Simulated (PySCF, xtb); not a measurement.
C6H5O, SMILES Oc1cc[c]cc1, multiplicity 2. The values are those of a single conformer.

Harmonic wavenumbers (cm⁻¹) from GFN2-xTB (xtb 6.7.1) at its own minimum, in rising order: 233, 336, 380, 416, 454, 501, 566, 626, 768, 790, 824, 877, 894, 972, 1078, 1104, 1144, 1159, 1241, 1257, 1282, 1419, 1433, 1544, 1604, 3042, 3081, 3082, 3096, 3521.

What does PySCF with PBE0-D3(BJ)/def2-SVP give at its own minimum? (Estimate from the structure and the level; the computed values follow.)

248, 367, 412, 413, 495, 539, 612, 690, 796, 822, 824, 930, 964, 993, 1055, 1096, 1155, 1194, 1294, 1329, 1394, 1455, 1510, 1657, 1683, 3181, 3207, 3212, 3227, 3889. Paired by order, the mean absolute difference is 66 cm⁻¹ and the zero-point energies are 55.4 and 58.1 kcal/mol.
